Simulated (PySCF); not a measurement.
# `InChI=1S/C5H4N2O2/c6-1-5-7-2-4(3-8)9-5/h1-3,6H/b6-1-`

Molfile (atoms numbered from 1):
```
C5H4N2O2
     RDKit          3D

 13 13  0  0  0  0  0  0  0  0999 V2000
    3.2724    0.0235   -0.3750 N   0  0  0  0  0  0  0  0  0  0  0  0
    2.2218   -0.6395   -0.1906 C   0  0  0  0  0  0  0  0  0  0  0  0
    0.8744   -0.0942   -0.0918 C   0  0  0  0  0  0  0  0  0  0  0  0
    0.5555    1.1750   -0.1850 N   0  0  0  0  0  0  0  0  0  0  0  0
   -0.7799    1.2220   -0.0374 C   0  0  0  0  0  0  0  0  0  0  0  0
   -1.2554   -0.0631    0.1477 C   0  0  0  0  0  0  0  0  0  0  0  0
   -2.5943   -0.5868    0.3543 C   0  0  0  0  0  0  0  0  0  0  0  0
   -3.5888    0.0892    0.3985 O   0  0  0  0  0  0  0  0  0  0  0  0
   -0.1839   -0.8916    0.1098 O   0  0  0  0  0  0  0  0  0  0  0  0
    3.1235    1.0291   -0.4585 H   0  0  0  0  0  0  0  0  0  0  0  0
    2.2979   -1.7178   -0.0915 H   0  0  0  0  0  0  0  0  0  0  0  0
   -1.3282    2.1406   -0.0684 H   0  0  0  0  0  0  0  0  0  0  0  0
   -2.6192   -1.6857    0.4700 H   0  0  0  0  0  0  0  0  0  0  0  0
 10  1  1  0
  1  2  2  0
  2  3  1  0
  3  4  2  0
  4  5  1  0
  5  6  2  0
  6  7  1  0
  7  8  2  0
  6  9  1  0
  9  3  1  0
  2 11  1  0
  5 12  1  0
  7 13  1  0
M  END
```

Theory: quadratic response wB97X-D/aug-cc-pVDZ first hyperpolarisability, Taylor convention, gas phase (PySCF). Geometry: GFN2-xTB.

Problem. Give β for the processes computed.

Solution. In au, Taylor convention; the vector part is βᵢ = ⅓ Σⱼ (βᵢⱼⱼ + βⱼᵢⱼ + βⱼⱼᵢ); β∥ is 3/5 of the vector part along the dipole, the dipole points from − to +:
```csv
process,λ (nm),β vector norm,β∥,β HRS,depolarisation ratio
"static β(0;0,0)",∞,283.8,-170.1,158.3,2.69
"second harmonic β(−2ω;ω,ω)",1064,382.1,-229.2,215.2,2.73
"Pockels β(−ω;ω,0)",1064,311.2,-186.6,–,–
```

Problem. Which lowest excitations, dipole and polarisabilities go with it?

Solution. S1 3.78 eV (f = 0.000); S2 4.41 eV (f = 0.003); S3 4.77 eV (f = 0.586); dipole 1.11 D; isotropic α 86.0 au static, 87.7 au at 1064 nm, 94.1 au at 532 nm.

Timing: the PySCF run behind this (13 atoms in its input) took 45 s on one thread of Arm Neoverse V2, with a peak memory of 0.95 GiB. The host was shared, so the time is rough.
